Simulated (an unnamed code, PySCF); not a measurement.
C6H4Cl, SMILES Clc1c[c]ccc1, multiplicity 2. Atoms are numbered in the order given.

```xyz
11

Cl    -0.0657     2.2286     0.0000
C      0.0242     0.4831     0.0000
C      1.2836    -0.1410     0.0000
C      1.2663    -1.5185     0.0000
C      0.1485    -2.3257     0.0000
C     -1.0919    -1.6647     0.0000
C     -1.1566    -0.2683     0.0000
H      2.1999     0.4528     0.0000
H      0.2074    -3.4167     0.0000
H     -2.0177    -2.2466     0.0000
H     -2.1182     0.2459     0.0000
```
Charge 0, spin multiplicity 2.

Geometry optimised at B3LYP-D3(BJ)/def2-SVP. The isomer is the one that the SMILES or the coordinates give; other isomers of the formula were not compared.

Two levels are set side by side: PBE-D3(BJ)/def2-SVP (unnamed code) and B3LYP-D3(BJ)/def2-SVP (unnamed code). Each level has its own optimised geometry; the coordinates shown are those of the second. Frequencies come from the Hessian of PySCF at each geometry. Differences are taken from unrounded values.

```csv
quantity,B3LYP-D3(BJ)
mean bond length (Å),1.316
bond Cl1–C2 (Å),1.748
bond C2–C3 (Å),1.406
bond C2–C7 (Å),1.400
bond C3–C4 (Å),1.378
bond C4–C5 (Å),1.379
bond C5–C6 (Å),1.406
bond C6–C7 (Å),1.398
bond C3–H8 (Å),1.092
bond C5–H9 (Å),1.093
bond C6–H10 (Å),1.093
bond C7–H11 (Å),1.090
highest harmonic wavenumber (cm⁻¹),3214
mean harmonic wavenumber (cm⁻¹),1267
zero-point energy (kcal/mol),48.89
```

Question: What does PBE-D3(BJ) give, and how far is it from B3LYP-D3(BJ)? (The exact figures need the calculation; the answer reports its results.)

Answer: 
| quantity | PBE-D3(BJ) | PBE-D3(BJ) minus B3LYP-D3(BJ) |
|---|---|---|
| mean bond length (Å) | 1.323 | 0.006 |
| bond Cl1–C2 (Å) | 1.746 | -0.001 |
| bond C2–C3 (Å) | 1.414 | 0.008 |
| bond C2–C7 (Å) | 1.407 | 0.007 |
| bond C3–C4 (Å) | 1.382 | 0.004 |
| bond C4–C5 (Å) | 1.384 | 0.005 |
| bond C5–C6 (Å) | 1.412 | 0.007 |
| bond C6–C7 (Å) | 1.403 | 0.006 |
| bond C3–H8 (Å) | 1.100 | 0.008 |
| bond C5–H9 (Å) | 1.101 | 0.008 |
| bond C6–H10 (Å) | 1.102 | 0.008 |
| bond C7–H11 (Å) | 1.099 | 0.008 |
| highest harmonic wavenumber (cm⁻¹) | 3149 | -65 |
| mean harmonic wavenumber (cm⁻¹) | 1233 | -34 |
| zero-point energy (kcal/mol) | 47.57 | -1.31 |

GGA bonds tend to be longer and softer than those of functionals with exact exchange. Differences between two approximate levels are no errors against the true value.
